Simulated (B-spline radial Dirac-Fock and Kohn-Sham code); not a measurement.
Total and shell-resolved photoionisation of Hs

System: the Hs atom, [Rn] 5f14 6d6 7s2 (predicted ground configuration).

Level of theory: independent-particle photoionisation in a Dirac-Hartree-Slater potential with a Latter tail, all multipoles, thresholds from Dirac-Fock ΔSCF; a radial atomic solver.

Computed thresholds (eV): K 173036.5, L1 34770.5, L2 33712.8, L3 24995.3, M1 9301.7, M2 8810.1, M3 6705.6, M4 5959.6, M5 5587.0, N1 2638.6, N2 2404.2, N3 1809.3, N4 1447.3, N5 1347.4, N6 870.2, N7 842.0, O1 668.4, O2 565.4, O3 403.3, O4 252.1, O5 228.3, O6 51.07, O7 46.67, P1 115.8, P2 79.21, P3 47.90, P4 9.09, P5 7.35, Q1 9.26.

```
photon energy (eV)  total (b)  K (%)  L (%)  M (%)  N (%)  O (%)  P (%)  Q (%)
             21.22  4.055e+07      –      –      –      –      –   95.4    4.6
             40.81  1.167e+07      –      –      –      –      –   97.8    2.2
                60  8.478e+06      –      –      –      –   18.9   79.9    1.1
                80  6.913e+06      –      –      –      –   59.7   39.6    0.7
               100  1.558e+07      –      –      –      –   80.2   19.6    0.2
               150  2.386e+07      –      –      –      –   95.5    4.4    0.1
               200  5.556e+06      –      –      –      –   91.2    8.7    0.2
               300     906600      –      –      –      –   77.3   22.2    0.5
               400     778600      –      –      –      –   83.6   16.1    0.4
               600  1.150e+06      –      –      –      –   93.6    6.3    0.1
               800     954900      –      –      –      –   94.6    5.3    0.1
              1000  4.373e+06      –      –      –   83.0   16.1    0.9    0.0
            1253.6  2.757e+06      –      –      –   80.4   18.6    1.0    0.0
            1486.9  2.372e+06      –      –      –   82.7   16.4    0.9    0.0
              2000  1.409e+06      –      –      –   82.7   16.2    1.0    0.0
            2984.4     603100      –      –      –   81.8   16.9    1.2    0.0
              4000     307800      –      –      –   80.9   17.6    1.4    0.0
            5414.7     151000      –      –      –   79.8   18.4    1.7    0.0
              6000     341400      –      –   65.4   27.6    6.4    0.6    0.0
            8047.8     195500      –      –   70.4   23.3    5.6    0.6    0.0
            9251.7     144300      –      –   71.7   22.2    5.4    0.6    0.0
             12000      78640      –      –   72.7   21.2    5.4    0.7    0.0
             15000      44980      –      –   72.6   21.2    5.5    0.7    0.0
           17479.3      30590      –      –   72.6   21.1    5.5    0.8    0.0
           22162.9      16710      –      –   72.6   21.0    5.5    0.8    0.0
             30000      16950      –   54.6   33.0    9.5    2.6    0.4    0.0
             40000      13590      –   72.9   19.6    5.6    1.5    0.3    0.0
           59318.2       5047      –   73.7   19.0    5.5    1.5    0.3    0.0
             80000       2342      –   74.1   18.8    5.4    1.5    0.3    0.0
            100000       1314      –   74.2   18.7    5.3    1.5    0.3    0.0
            150000      458.4      –   74.3   18.6    5.3    1.5    0.3    0.0
            200000      767.8   71.6   21.1    5.3    1.5    0.4    0.1    0.0
```
